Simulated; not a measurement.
Species: C$_{3}$H$_{7}$N (charge 0, singlet). SMILES: C1CC1N
Geometry from a B3LYP-D3(BJ)/def2-TZVP optimisation:
```xyz
11

C     -0.8497    -0.8470     0.0764
C     -1.0015     0.6153    -0.2526
C      0.2265     0.1266     0.4582
N      1.4480     0.0820    -0.3035
H     -0.6250    -1.5170    -0.7419
H     -1.4652    -1.2665     0.8604
H     -1.7210     1.1983     0.3059
H     -0.8762     0.9048    -1.2868
H      0.2917     0.3716     1.5171
H      1.9213     0.9779    -0.2898
H      2.0862    -0.6120     0.0679
```

Wanted: atomisation energy, in kcal/mol. Terms: no spin-orbit coupling; valence correlation only; open shells spin-unrestricted; non-relativistic; six Cartesian d functions in 6-31G* and its kin unless marked 5d; dispersion terms only where a functional's name holds one; atomisation electronic, to ground-state atoms. CBS(X,Y): correlation extrapolated as X^-3; Hartree-Fock from the larger set. The bracket is a focal-point correction in the basis named. First-principles rows: single points at B3LYP-D3(BJ) geometries.

```csv
species,coefficient,"E at HF/6-31G*, Eh","E at wB97M-V/def2-TZVPD, Eh"
NC1CC1,-1,-172.08182,-173.22412
C atom,+3,-37.68086,-37.84643
H atom,+7,-0.49823,-0.49411
N atom,+1,-54.38544,-54.59266
```

Coupled cluster is a level with limits of its own, used here on species with T1 under 0.025 (0.045 for open shells) and stable references: RI-MP2/CBS(aug-cc-pVTZ,aug-cc-pVQZ)+[CCSD(T)-MP2]/aug-cc-pVTZ. Value to compare with, RI-MP2/CBS(aug-cc-pVTZ,aug-cc-pVQZ)+[CCSD(T)-MP2]/aug-cc-pVTZ: 1020.7 kcal/mol. 1 Eh = 627.5095 kcal/mol.

Task: Work the quantity out at each level, and compare with RI-MP2/CBS(aug-cc-pVTZ,aug-cc-pVQZ)+[CCSD(T)-MP2]/aug-cc-pVTZ.

Result: 
- HF/6-31G*: the sum of coefficient times E is 1.16619 Eh, or 731.80 kcal/mol. Result: 731.8 kcal/mol. Its difference against RI-MP2/CBS(aug-cc-pVTZ,aug-cc-pVQZ)+[CCSD(T)-MP2]/aug-cc-pVTZ is -288.9 kcal/mol.
- wB97M-V/def2-TZVPD: the sum of coefficient times E is 1.63340 Eh, or 1024.97 kcal/mol. Result: 1025.0 kcal/mol. Its difference against RI-MP2/CBS(aug-cc-pVTZ,aug-cc-pVQZ)+[CCSD(T)-MP2]/aug-cc-pVTZ is 4.3 kcal/mol.
